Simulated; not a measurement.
Isomers of CH6BBrSi, relaxed with PBE0-D4/def2-TZVP; electronic energies, one conformer each and not always the lowest. Functionals use def2-TZVPP; CBS adds triple-zeta CCSD(T) − MP2 to the MP2 limit of def2-TZVPP and def2-QZVPP.

Outer-core shells of Br are correlated without core-valence functions. Scalar relativity is left out up to krypton. Spin–orbit coupling is left out.

Task: Order them by energy at frozen-core CCSD(T)/CBS, lowest first. (An estimate is asked.)
A. `B[SiH2]CBr`
B. `[SiH3]BCBr`
C. `C[SiH2]BBr`

Result: C (0.0 kcal/mol), B (29.0 kcal/mol), A (38.6 kcal/mol).

Task: How do B2PLYP, MP2/CBS(def2), B3LYP, HF/CBS(def2) place them (kcal/mol, against `C[SiH2]BBr`)? (An estimate is asked.)

Result: Computed: 
| isomer | B2PLYP | MP2/CBS(def2) | B3LYP | HF/CBS(def2) |
| --- | --- | --- | --- | --- |
| `B[SiH2]CBr` | 38.3 | 39.6 | 37.7 | 36.0 |
| `[SiH3]BCBr` | 29.2 | 29.0 | 29.3 | 32.9 |

B3LYP here is the variant with VWN-RPA as its local correlation; programs differ in this.

Wall times of runs on species here (10 atoms): PBE0-D4/def2-TZVPP single point (3 runs), 2.5 to 3.2 s each; CCSD(T)/def2-TZVPP single point (3 runs), 68 s to 2.3 min each. They ran on 4 threads of Arm Neoverse V2 or Intel Xeon at 2.6 GHz. The hosts were shared with other jobs. The program was a development build.
